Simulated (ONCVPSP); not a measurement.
# PBE ONCV dataset for Pt (Z = 78), fully relativistic all-electron reference.

ONCVPSP 4.0.1 input, shortened (lines: element, Z, core and valence counts, functional; n l f; lmax; l rc ep ncon nbas qcut; lloc lpopt rc5 dvloc0; l nproj debl; icmod fcfact rcfact), PBE, fully relativistic:

```
  Pt 78.00   12    2        4      upf
    1    0    2.00
    2    0    2.00
    2    1    6.00
    3    0    2.00
    3    1    6.00
    3    2   10.00
    4    0    2.00
    4    1    6.00
    4    2   10.00
    4    3   14.00
    5    0    2.00
    5    1    6.00
    5    2    9.00
    6    0    1.00
    2
    0    1.80    0.00    4    8    3.50
    1    1.50    0.35    3    6    5.90
    2    1.70    0.00    3    7    8.80
    4    3    1.35    0.00
    0    1    1.00
    1    2    0.60
    2    2    3.70
    0    0.00    0.00
```

Open shells are filled in proportion to 2j + 1.

All-electron outer shells of the reference configuration (PBE, scalar-relativistic, ld1.x):

```csv
shell,level (eV),outermost node (bohr),outermost maximum (bohr)
5p,-56.02,0.53,0.98
5d,-6.14,0.57,1.26
6s,-5.66,1.14,2.38
```

(1) Does the generator finish with these settings?

Results:

(1) No. ONCVPSP 4.0.1 stopped with "optimize: ERROR ps0norm > uunorm, code will stop": the continuity conditions at rc already need more norm inside rc than the all-electron wave has, so norm conservation cannot be met. It happened in the s channel.

The ONCVPSP run behind this lasted 0.52 s of wall time on one thread (processor not recorded).
